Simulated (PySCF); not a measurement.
# Radial density of Pu³⁺ (plutonium, charge +3)

UHF, [Rn] 5f5, one real determinant. Computed with PySCF 2.14 in cc-pVDZ-X2C (9s8p6d4f1g, 100 functions), with scalar relativity by spin-free X2C-1e.

```json
{"r (bohr)": "0.0110", "4πr²ρ (e/bohr)": "132.9", "4πr²(ρα − ρβ)": "0.0013"}
{"r (bohr)": "0.0186", "4πr²ρ (e/bohr)": "120.9", "4πr²(ρα − ρβ)": "0.0030"}
{"r (bohr)": "0.0312", "4πr²ρ (e/bohr)": "170.9", "4πr²(ρα − ρβ)": "0.0032"}
{"r (bohr)": "0.0525", "4πr²ρ (e/bohr)": "169.5", "4πr²(ρα − ρβ)": "-0.0030"}
{"r (bohr)": "0.0883", "4πr²ρ (e/bohr)": "158.2", "4πr²(ρα − ρβ)": "0.0839"}
{"r (bohr)": "0.149", "4πr²ρ (e/bohr)": "150.1", "4πr²(ρα − ρβ)": "0.6224"}
{"r (bohr)": "0.250", "4πr²ρ (e/bohr)": "124.5", "4πr²(ρα − ρβ)": "1.0523"}
{"r (bohr)": "0.420", "4πr²ρ (e/bohr)": "71.41", "4πr²(ρα − ρβ)": "0.0076"}
{"r (bohr)": "0.707", "4πr²ρ (e/bohr)": "39.51", "4πr²(ρα − ρβ)": "2.9685"}
{"r (bohr)": "1.19", "4πr²ρ (e/bohr)": "15.99", "4πr²(ρα − ρβ)": "4.2590"}
{"r (bohr)": "2.00", "4πr²ρ (e/bohr)": "5.113", "4πr²(ρα − ρβ)": "0.9916"}
{"r (bohr)": "3.36", "4πr²ρ (e/bohr)": "0.2239", "4πr²(ρα − ρβ)": "0.0341"}
{"r (bohr)": "5.66", "4πr²ρ (e/bohr)": "0.0004880", "4πr²(ρα − ρβ)": "0.0002"}
```

Densities and radii are taken from the X2C orbitals without a picture-change correction, which distorts them close to the nucleus.

⟨L²⟩ = 24.03 against 30 for a pure H term, so this real determinant mixes terms. Spin-orbit coupling, absent here, splits the open shell strongly.

Where is the radial spin density 4πr²(ρα − ρβ) most negative, and why is it negative at all?

Around r = 0.0525 bohr, down to -0.0030 e/bohr: exchange with the open shell polarises the paired shells in an unrestricted calculation.
